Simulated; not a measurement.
Species: Rg. Configuration: [Rn] 5f14 6d9 7s1 6f1 (a chosen configuration; the ground configuration is not known). All-electron calculation, scalar-relativistic Kohn-Sham, SOGGA, spin-polarised, spherical densities, finite nucleus; open shells are filled with parallel spins first (spin-orbit coupling, left out, can overturn this in heavy ions); Fermi nuclear charge, rms radius 6.05 fm (estimated from 0.836 A^(1/3) + 0.57 fm). Program: a radial shooting solver on a logarithmic mesh with Libxc functionals.

Radial electron density D(r) = 4 pi r^2 rho(r):

| r (bohr) | D(r) (e/bohr) | spin D(r) |
|---|---|---|
| 0.002862 | 146.5 | 0.00477 |
| 0.00344 | 159.4 | 0.00469 |
| 0.004135 | 169.0 | 0.00430 |
| 0.004971 | 174.1 | 0.00356 |
| 0.005975 | 173.8 | 0.00249 |
| 0.007182 | 168.2 | 0.00125 |
| 0.008702 | 158.7 | 0.0000727 |
| 0.01046 | 149.8 | -0.000461 |
| 0.01257 | 146.1 | 0.000109 |
| 0.01511 | 152.4 | 0.00215 |
| 0.01817 | 170.7 | 0.00556 |
| 0.02184 | 197.2 | 0.00960 |
| 0.02625 | 221.9 | 0.0131 |
| 0.03155 | 232.1 | 0.0155 |
| 0.03792 | 221.6 | 0.0184 |
| 0.04558 | 198.3 | 0.0253 |
| 0.05479 | 183.5 | 0.0382 |
| 0.06639 | 194.7 | 0.0511 |
| 0.0798 | 221.1 | 0.0473 |
| 0.09592 | 229.8 | 0.0211 |
| 0.1153 | 202.6 | -0.00385 |
| 0.1386 | 165.2 | 0.0127 |
| 0.1666 | 158.3 | 0.0665 |
| 0.2002 | 176.2 | 0.0888 |
| 0.2407 | 171.3 | 0.0453 |
| 0.2893 | 127.1 | 0.0171 |
| 0.3478 | 83.34 | 0.0768 |
| 0.4214 | 71.61 | 0.149 |
| 0.5065 | 74.21 | 0.133 |
| 0.6088 | 65.09 | 0.0933 |
| 0.7318 | 47.19 | 0.117 |
| 0.8797 | 32.60 | 0.209 |
| 1.057 | 23.57 | 0.392 |
| 1.271 | 17.04 | 0.694 |
| 1.528 | 11.58 | 1.00 |
| 1.836 | 7.283 | 1.13 |
| 2.207 | 4.195 | 0.969 |
| 2.653 | 2.124 | 0.636 |
| 3.215 | 0.8542 | 0.301 |
| 3.864 | 0.2804 | 0.108 |
| 4.645 | 0.07033 | 0.0292 |
| 5.583 | 0.01465 | 0.00768 |
| 6.711 | 0.007248 | 0.00643 |
| 8.067 | 0.01381 | 0.0137 |
| 9.697 | 0.02948 | 0.0295 |
| 11.66 | 0.05064 | 0.0506 |
| 14.01 | 0.07407 | 0.0741 |
| 16.84 | 0.08648 | 0.0865 |
| 20.41 | 0.05658 | 0.0566 |
| 24.53 | 0.02007 | 0.0201 |
| 29.48 | 0.004721 | 0.00472 |
| 35.44 | 0.0006175 | 0.000617 |

D(r) has 6 maxima, at r = 0.00538, 0.0315, 0.0914, 0.215, 0.498, 16.8 bohr, and minima at 0.0125, 0.0561, 0.156, 0.411, 6.55 bohr, inside which lie 1.78, 10.53, 30.22, 62.73, 110.01 electrons.

Time and hardware: the calculation behind this took 0.75 s (wall time) on one thread of Intel Xeon Platinum 8375C. The host was shared with other jobs, which can slow a run.
